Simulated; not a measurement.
Two isomers of C3H7FSi: A = `CC(C)[Si]F`, B = `C=CC[SiH2]F`.

Program: an electronic-structure code. Geometries: PBE0-D4/def2-TZVP. ΔE: electronic, gas phase. CCSD(T)/CBS adds triple-zeta CCSD(T) − MP2 to the extrapolated MP2 energy (def2 sets, frozen cores). DFT in def2-TZVPP. One conformer a species, not always the lowest.

Task: Which isomer does CCSD(T)/CBS put lower? Give the gap. (Best estimate.)

Result: the program gave: B, by 69.6 kJ/mol.

Task: Give E(B) − E(A) in kJ/mol with ωB97M-V, CCSD/def2-TZVPP, r2SCAN-D4, LDA (SPW92), MP2/def2-TZVPP, HF/def2-TZVPP, PBE0-D4. (An estimate is asked.)

Result: the program gave: ωB97M-V -57.3, CCSD/def2-TZVPP -67.7, r2SCAN-D4 -76.9, LDA (SPW92) -49.1, MP2/def2-TZVPP -73.4, HF/def2-TZVPP -94.9, PBE0-D4 -61.9. None reverses the order clearly.

Task: Does the order hold for the free energy at 298.15 K (harmonic terms from PBE0-D4)? (Best estimate.)

Result: The calculation gave: Yes: G(B) − G(A) = -80.7 kJ/mol, for one conformer each. Modes under 60 cm⁻¹, often nearly free rotors, make the harmonic entropy too high.

Largest T1 diagnostic: 0.012.

In def2-TZVPP, CCSD(T) changes the Hartree–Fock value by +27.4 kJ/mol (the triples alone add +0.2 kJ/mol) and MP2 changes it by +21.5 kJ/mol. From BLYP to BHLYP (50 % exact exchange), in def2-TZVPP and without D4, E(B) − E(A) moves by −8.1 kJ/mol.

Wall times of runs on species here (12 atoms): PBE0-D4/def2-TZVPP single point (2 runs), 3 to 4.6 s each on 2 to 4 threads; PBE0-D4/def2-TZVP vibrational analysis (2 runs), 81 s to 2.7 min each on 2 to 4 threads, plus one NVIDIA H100 GPU for one of the runs. They ran on AMD EPYC 7R13 or Arm Neoverse V2. The hosts and some GPUs were shared, so the times are rough. The program was a development build.
